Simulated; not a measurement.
Reactions of C2H7GaSe, SMILES `C[CH2][GaH][SeH]`.

Gas-phase electronic energies from the program, PBE0-D4/def2-TZVP geometries. CBS: MP2 limit from def2 TZ/QZ plus the TZ coupled-cluster correction, frozen cores. This one scheme is used for every species. Open shells (•) are unrestricted, without spin–orbit coupling. Elements past krypton have def2 core potentials. For Ga, In, Se outer-core shells are correlated without core-valence functions, which leaves a few kJ/mol of doubt a bond. Scalar relativity is left out up to krypton. One conformer a species, not always the lowest.

(1) Order these by ΔE at CCSD(T)/CBS, lowest first. (Estimate.)
A. `C[CH2][GaH][SeH]` → `C[CH2][GaH]`• + `[SeH]`•
B. `C[CH2][GaH][SeH]` + CH₃OH → `C[O][GaH][SeH]` + `CC`
C. `C[CH2][GaH][SeH]` + H₂ → `[GaH2][SeH]` + `CC`
D. `C[CH2][GaH][SeH]` + `[NH2][Zn][SH]` → `[NH2][GaH][SeH]` + `C[CH2][Zn][SH]`
E. `C[CH2][GaH][SeH]` → `[CH3][GaH][Se]C`
F. `C[CH2][GaH][SeH]` + `[CH3][In]([F])[F]` → `C[CH2][GaH][CH3]` + `[F][In]([F])[SeH]`
G. `C[CH2][GaH][SeH]` → `[CH3][Ga]([CH3])[SeH]`
H. `C[CH2][GaH][SeH]` + `N=COCN` → `N=COC[SeH]` + `C[CH2][GaH][NH2]`

Largest T1 diagnostic: 0.016, for `[CH3][In]([F])[F]`.

Results:

(1) B (-16.5 kcal/mol), G (-11.6 kcal/mol), C (-6.7 kcal/mol), D (-3.1 kcal/mol), E (+0.2 kcal/mol), F (+6.7 kcal/mol), H (+13.1 kcal/mol), A (+90.4 kcal/mol).

Wall-clock times of runs on species here (2 to 13 atoms): PBE0-D4/def2-TZVP relaxation (19 runs), 0.15 s to 2 min each; PBE0-D4/def2-TZVP vibrational analysis (16 runs), 0.15 s to 7.7 min each. They ran on 2 to 4 threads of various AMD EPYC, Arm Neoverse and Intel Xeon processors (where recorded). Some hosts were shared with other jobs. The program was a development build.
